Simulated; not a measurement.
Results of a calculation; reference values are marked as such.
Kinetic energies: the exact non-interacting value of the Kohn-Sham orbitals and orbital-free approximations, as 100 (|E| - |E exact|)/|E exact|, negative where the magnitude is too small. Species: Zn+ [Ar] 3d10 4s1; Li [He] 2s1; Fr [Rn] 7s1. Code: a radial shooting solver on a logarithmic mesh with Libxc functionals. Model: non-relativistic Kohn-Sham, exchange-only B88, spin-polarised, spherical densities, point nucleus. Every spin shell is full or empty, so the densities are truly spherical. Functionals are evaluated on that one density, not self-consistently.

[
 {"functional": "exact (hartree)", "Zn+": "1777.80", "Li": "7.42879", "Fr": "22475.9"},
 {"functional": "Thomas-Fermi", "Zn+": "-6.36", "Li": "-10.31", "Fr": "-4.48"},
 {"functional": "von Weizsacker", "Zn+": "-50.64", "Li": "-2.67", "Fr": "-65.59"},
 {"functional": "TF + vW", "Zn+": "+43.00", "Li": "+87.02", "Fr": "+29.93"},
 {"functional": "TF + vW/5", "Zn+": "+3.51", "Li": "+9.16", "Fr": "+2.40"},
 {"functional": "LC94", "Zn+": "-0.11", "Li": "+0.29", "Fr": "+0.04"},
 {"functional": "APBEK", "Zn+": "-0.02", "Li": "+0.24", "Fr": "+0.06"},
 {"functional": "revAPBEK", "Zn+": "+0.22", "Li": "+1.10", "Fr": "+0.19"},
 {"functional": "Thakkar", "Zn+": "-0.56", "Li": "+0.55", "Fr": "-0.79"},
 {"functional": "Pearson", "Zn+": "-1.30", "Li": "-4.12", "Fr": "-0.80"},
 {"functional": "LKT", "Zn+": "+23.34", "Li": "+57.59", "Fr": "+15.43"},
 {"functional": "Ernzerhof", "Zn+": "-0.49", "Li": "+3.31", "Fr": "-0.45"}
]

Timing: 3 timed runs behind this took 0.12 to 0.44 s of wall time each, on one thread (processor not recorded).
